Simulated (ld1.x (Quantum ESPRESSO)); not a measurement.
## LDA (PZ) ultrasoft dataset for Np (Z = 93), scalar-relativistic all-electron reference.

```
Element                 : neptunium (Np)
Generator               : ld1.x (Quantum ESPRESSO) 7.5
Type                    : ultrasoft
Functional              : LDA (PZ)
Relativity              : scalar-relativistic
Frozen core             : [Rn]
Valence charge          : 7
Reference configuration : 5f4 6d0 7s0 7p0 (charge +3)
Partial waves           : 7s (bound, empty): rcut 2.50, rcutus 3.25 bohr; 7s channel at 0.05 Ry: rcut 2.50, rcutus 3.25 bohr; 7p (bound, empty): rcut 2.95, rcutus 3.55 bohr; 7p channel at -0.75 Ry: rcut 2.95, rcutus 3.55 bohr; 6d (bound, empty): rcut 3.55, rcutus 3.75 bohr; 6d channel at -0.75 Ry: rcut 3.55, rcutus 3.75 bohr; 5f (bound): rcut 1.15, rcutus 1.35 bohr; 5f channel at 1.55 Ry: rcut 1.15, rcutus 1.35 bohr
Local potential         : all-electron potential smoothed inside 1.45 bohr (lloc = -2)
Core correction         : none
Augmentation charge     : built from norm-conserving waves at rcut, not smoothed further
```

All-electron outer shells of the reference configuration (LDA (PZ), scalar-relativistic, ld1.x):

```json
{"shell": "6s", "level (eV)": "-73.28", "outermost node (bohr)": "0.76", "outermost maximum (bohr)": "1.31"}
{"shell": "6p", "level (eV)": "-46.89", "outermost node (bohr)": "0.87", "outermost maximum (bohr)": "1.58"}
{"shell": "5f", "level (eV)": "-27.31", "outermost node (bohr)": "0.43", "outermost maximum (bohr)": "1.02"}
{"shell": "6d", "level (eV)": "-22.74", "outermost node (bohr)": "1.04", "outermost maximum (bohr)": "2.15"}
{"shell": "7s", "level (eV)": "-22.34", "outermost node (bohr)": "1.68", "outermost maximum (bohr)": "2.98"}
{"shell": "7p", "level (eV)": "-16.02", "outermost node (bohr)": "2.05", "outermost maximum (bohr)": "3.69"}
```

Results:

| Quantity | Value |
| --- | --- |
| Ghost test | ghost states, extra bound levels that the all-electron valence spectrum of the same l lacks: s at -130.7 eV, p at -54.0 eV (d not tested); a true bound ghost makes a file unfit for plane-wave use (spherical-Bessel basis up to 400 Ry, 20 bohr box) |
| Configuration tests | test run stopped at test 1 of 9 (negative norm?) |
| Lowest eigenvalue of the overlap operator | -1.52 (d channel); it is negative, so in a basis up to 400 Ry S is not positive definite and the file is unfit for use |

Note: ghost states, extra bound levels that the all-electron valence spectrum of the same l lacks: s at -130.7 eV, p at -54.0 eV (d not tested). A true bound ghost makes a file unfit for plane-wave use. Its overlap operator is not positive definite in a basis up to 400 Ry (lowest eigenvalue d -1.52), so the file is unfit for use: the generalised eigenproblem breaks down once the basis is large enough, and its test numbers describe a broken file.

Generation and tests took about 1.4 s on one core of a shared server CPU.
